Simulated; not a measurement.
Reactions of `OB(O)[SiH3]`.

Calculated with an electronic-structure code (gas phase, PBE0-D4/def2-TZVP geometries, no zero-point term in ΔE). CBS: MP2 limit from def2 TZ/QZ plus the TZ coupled-cluster correction, frozen cores. This one scheme is used for every species. Functionals use def2-TZVPP. Elements past krypton have def2 core potentials. For Ga, Ge, Sn outer-core shells are correlated without core-valence functions, which leaves a few kJ/mol of doubt a bond. Scalar relativity is left out up to krypton. Each species was taken in one conformer, which may not be the lowest.

```tsv
reaction	r2SCAN-D4 (kJ/mol)	ωB97X-V (kJ/mol)	B2PLYP (kJ/mol)	CCSD(T)/CBS(def2) (kJ/mol)
`OB(O)[SiH3]` + `[OH][Ga]([OH])[CH2]F` → `OB(O)[SiH2]F` + `[CH3][Ga]([OH])[OH]`	-247	-242	-250	-255
`OB(O)[SiH3]` + H–F → `OB(F)[SiH3]` + H₂O	-29	-27	-26	-24
`OB(O)[SiH3]` + `CSBO` → `CSBO[SiH3]` + `OBO`	-120	-121	-127	-126
`OB(O)[SiH3]` + `CCN` → `CCN[SiH3]` + `OBO`	-78	-79	-84	-82
`OB(O)[SiH3]` + `CCO` → `CCOB(O)O` + SiH₄	-163	-161	-165	-162
`OB(O)[SiH3]` + `FC(F)(F)S` → `OB(O)SC(F)(F)F` + SiH₄	-98	-94	-93	-93
`OB(O)[SiH3]` + H₂ → `OB[SiH3]` + H₂O	114	106	107	104
`OB(O)[SiH3]` + `[OH][GeH2][O][SiH3]` → `[SiH3][O][GeH2][O][SiH3]` + `OBO`	-131	-133	-138	-137
`OB(O)[SiH3]` + `O=C[SiH](F)[SiH3]` → `O=CB(O)[SiH3]` + `O[SiH](F)[SiH3]`	-3	-7	-6	-9
`OB(O)[SiH3]` + `[OH][SnH]([F])[F]` → `[OH][Sn]([F])([F])[SiH3]` + `OBO`	-80	-76	-82	-81
```

Largest T1 diagnostic: 0.016, for `O=CB(O)[SiH3]`.

Wall times of runs on species here (2 to 13 atoms): PBE0-D4/def2-TZVPP single point (26 runs), 0.05 to 10 s each on 2 to 8 threads, plus one NVIDIA H100 GPU for 2 of the runs; PBE0-D4/def2-TZVP vibrational analysis (20 runs), 0.15 s to 5 min each on 2 to 8 threads. They ran on various AMD EPYC, Arm Neoverse and Intel Xeon processors (where recorded). Some hosts and some GPUs were shared, and the program was a development build.
